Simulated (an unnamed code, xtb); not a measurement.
**Relative energy of two structures of C3H6OZn**

We compare X, `C/C=C\[O][ZnH]`, a singlet, with Y, a singlet given by its coordinates. Both are isolated molecules in the gas phase, relaxed with PBE-D3(BJ)/def2-SVP; the shapes shown needn't be the lowest conformers.

X (Å):

| atom | x (Å) | y (Å) | z (Å) |
| --- | --- | --- | --- |
| C | 0.1503 | -0.8746 | -1.7144 |
| C | -0.1545 | -2.0552 | -0.8417 |
| C | -1.0526 | -1.9644 | 0.1750 |
| O | -1.7443 | -0.8701 | 0.5117 |
| Zn | -1.5914 | 0.7260 | -0.3675 |
| H | 0.8998 | -1.0990 | -2.4978 |
| H | 0.5696 | -0.0035 | -1.1421 |
| H | -0.7512 | -0.4933 | -2.2660 |
| H | 0.3530 | -3.0132 | -1.0214 |
| H | -1.2724 | -2.8418 | 0.8157 |
| H | -1.6871 | 2.1550 | -0.8812 |

Y (Å):

```xyz
11

C     0.1382   -0.5184    0.7391
C    -0.4259    0.1725   -0.4726
C     0.4402    0.0400   -1.7263
O     1.0941   -1.2879    0.7065
Zn    1.7088   -1.4787   -1.5445
H    -0.3766   -0.3269    1.7222
H    -1.4320   -0.2998   -0.6014
H    -0.6793    1.2166   -0.1676
H     1.0482    0.9611   -1.8620
H    -0.1894   -0.0396   -2.6349
H     2.7568   -2.6128   -1.7285
```

Close contacts (Å): C1–C2 1.50, C1–O4 1.23, C2–C3 1.53, C3–Zn5 1.99, O4–Zn5 2.34, C1–H6 1.13, C2–H7 1.12, C2–H8 1.12, C3–H9 1.11, C3–H10 1.11, Zn5–H11 1.56.

Question: Estimate which is lower in electronic energy at CCSD(T)/def2-SVP + ΔMP2/def2-TZVPP, and by roughly how much.

Answer: The CCSD(T)/def2-SVP + ΔMP2/def2-TZVPP calculation puts structure X lower, by 0.231 eV.

How the difference moves with the method:

| level | geometry | E(Y) − E(X) (eV) | departure from the last row (eV) | job, with rough time for the two |
| --- | --- | --- | --- | --- |
| PBE-D3(BJ)/def2-SVP | PBE-D3(BJ)/def2-SVP | +0.169 | −0.062 | optimisation, 44 s |
| HF/def2-SVP | PBE-D3(BJ)/def2-SVP | +0.148 | −0.083 | part of the CCSD(T) run |
| MP2/def2-SVP | PBE-D3(BJ)/def2-SVP | +0.130 | −0.101 | part of the CCSD(T) run |
| CCSD(T)/def2-SVP | PBE-D3(BJ)/def2-SVP | +0.143 | −0.088 | single point |
| CCSD(T)/def2-SVP + ΔMP2/def2-TZVPP | PBE-D3(BJ)/def2-SVP | +0.231 |  | single point, 79 s |

None of the levels shown reverses the order. The largest departure from CCSD(T)/def2-SVP + ΔMP2/def2-TZVPP is that of MP2/def2-SVP, 0.101 eV. Levels run at GFN2-xTB geometries aren't shown. The last row adds to CCSD(T) the change of the MP2 difference between the two basis sets, here +0.088 eV.

With harmonic frequencies from PBE-D3(BJ)/def2-SVP (ideal gas, rigid rotor, one conformer each, 298.15 K, 1 atm): on the last row, ΔE + ΔZPE = +0.223, ΔH = +0.218, ΔG = +0.226 eV.

The correlated steps freeze 9 core orbitals; the last core shell of Zn is correlated, in a basis made for valence electrons. Mirror images aren't counted in ΔG. Programs: unnamed code; the last row on 2 threads of Arm Neoverse V1 on a shared host.

Cost: 14 timed runs behind this (inputs of 11 atoms), on 2 threads of Arm Neoverse V1. The machines were shared with other jobs. The unnamed code was a development build.
